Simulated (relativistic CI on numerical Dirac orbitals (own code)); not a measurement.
# Slater and spin-orbit integrals, Lv52+

Calculated at this level of theory: Dirac-Coulomb-Breit CI, orbitals from a KLI potential per configuration, QED by a radiative potential, unscaled Slater integrals (own radial code, finite nucleus).

Slater integrals F^k, G^k are unscaled and averaged over j, outside the closed core [Kr] 4d10; ζ comes from projecting the Hamiltonian with its Breit term on Σ l·s of the shell.

- 4f¹⁴5s²5p²: F^2(5p,5p) = 234450, ζ(5p) = 1.871e+06 cm⁻¹; <r>(5p) = 0.4348, <r^2>(5p) = 0.213 (bohr units).
- 4f¹⁴5s²5p5d: ζ(5p) = 1.8728e+06, F^2(5p,5d) = 223810, G^1(5p,5d) = 271230, G^3(5p,5d) = 174160, ζ(5d) = 181410 cm⁻¹; <r>(5p) = 0.4348, <r^2>(5p) = 0.213, <r>(5d) = 0.4664, <r^2>(5d) = 0.2455 (bohr units).
- 4f¹⁴5s5p³: F^2(5p,5p) = 234500, G^1(5s,5p) = 286340, ζ(5p) = 1.8663e+06 cm⁻¹; <r>(5s) = 0.3938, <r^2>(5s) = 0.1735, <r>(5p) = 0.4347, <r^2>(5p) = 0.2128 (bohr units).

Averages of the first 10 configurations, taken without configuration mixing, which lowers the lowest level and can move excited configurations by several eV; other configurations of the list can lie among them:

```json
{"Configuration": "4f¹⁴5s²5p²", "Parity": "even", "States": "15", "Average energy above the lowest level (eV)": "462.2"}
{"Configuration": "4f¹⁴5s²5p5d", "Parity": "odd", "States": "60", "Average energy above the lowest level (eV)": "800.1"}
{"Configuration": "4f¹⁴5s5p³", "Parity": "odd", "States": "40", "Average energy above the lowest level (eV)": "816.7"}
{"Configuration": "4f¹⁴5s²5d²", "Parity": "even", "States": "45", "Average energy above the lowest level (eV)": "1141.1"}
{"Configuration": "4f¹⁴5p⁴", "Parity": "even", "States": "15", "Average energy above the lowest level (eV)": "1181.4"}
{"Configuration": "4f¹⁴5s²5p5f", "Parity": "even", "States": "84", "Average energy above the lowest level (eV)": "1057.9"}
{"Configuration": "4f¹⁴5s5p²5d", "Parity": "even", "States": "300", "Average energy above the lowest level (eV)": "1150.4"}
{"Configuration": "4f¹⁴5s²5p5g", "Parity": "odd", "States": "108", "Average energy above the lowest level (eV)": "1284.0"}
{"Configuration": "4f¹⁴5s²5f²", "Parity": "even", "States": "91", "Average energy above the lowest level (eV)": "1654.2"}
{"Configuration": "4f¹⁴5s5p²5f", "Parity": "odd", "States": "420", "Average energy above the lowest level (eV)": "1408.8"}
```

The calculation behind this took 2 s on one thread (processor not recorded).
